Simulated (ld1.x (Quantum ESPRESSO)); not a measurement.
An odd input for ld1.x (Quantum ESPRESSO) 7.5 (astatine (At))

Command:

```bash
ld1.x < At.in > At.out
```

Input:

```
&input
   title='At', zed=85., rel=0, dft='PBE', iswitch=3,
   config='[Xe] 4f14 5d10 6s2 6p5 6d-2',
   nld=3, rlderiv=2.40, eminld=-3.0, emaxld=5.0, deld=0.02
 /
 &inputp
   pseudotype=3, tm=.true., lloc=-1, rcloc=1.80,
   nlcc=.false.,
   file_pseudopw='At.UPF', file_wfcaegen='ae.wfc', file_wfcncgen='nc.wfc', file_beta='beta', file_chi='chi', file_wfcusgen='us.wfc'
 /
6
6S  1  0   2.00   0.00  1.75  2.20  0.0
6S  1  0   0.00  -0.50  1.75  2.20  0.0
6P  2  1   5.00   0.00  1.85  1.95  0.0
6P  2  2   0.00   2.25  1.85  1.95  0.0
6D  3  2  -2.00   0.40  1.90  2.05  0.0
6D  3  2  -2.00   2.95  1.90  2.05  0.0
 &test
   configts(1)='6s2 6p5'
 /
```

Output:

```
Program LD1 v.7.5

 %%%%%%%%%%%%%%%%%%%%%%%%%%%%%%%%%%%%%%%%%%%%%%%%%%%%%%%%%%%%%%%%%%%%%%%%%%%%%%
     Error in routine read_psconfig (4):
     ps-label wrong?
 %%%%%%%%%%%%%%%%%%%%%%%%%%%%%%%%%%%%%%%%%%%%%%%%%%%%%%%%%%%%%%%%%%%%%%%%%%%%%%

     stopping ...
```

Task: This input was made by a single change from one that runs to its end. What was changed?

Result: The change: angular momentum of 6P typed wrongly. The program refuses the input: "read_psconfig: ps-label wrong?".
